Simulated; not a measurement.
Trial structure: [Zn(OH)]+ (intended: SMILES [OH][Zn+]), positions of Zn1 and O2 exchanged.

```xyz
3

Zn     0.3810    -0.1467     0.2789
O     -0.8622    -0.6806    -0.7252
H      0.4812     0.8273     0.4463
```
Charge +1, spin multiplicity 1.

Method: frozen-core CCSD(T)/def2-TZVP, restricted.

Convergence was not reached. Cause: geometry relaxation stalled after 62 steps at max|allowed force component| = 2.12e1 eV/Å: a line search along the steepest descent rejected every trial down to a displacement of 9.8e-6 Å, where the energy changed by +7.65e0 eV against the -4.71e-4 eV the forces predict. At almost the same geometry the energy kept jumping between about -1853.54 and -1853.82 Eh, a discontinuity of the calculation and no feature of the molecule's real energy surface.

It made 62 energy evaluations.
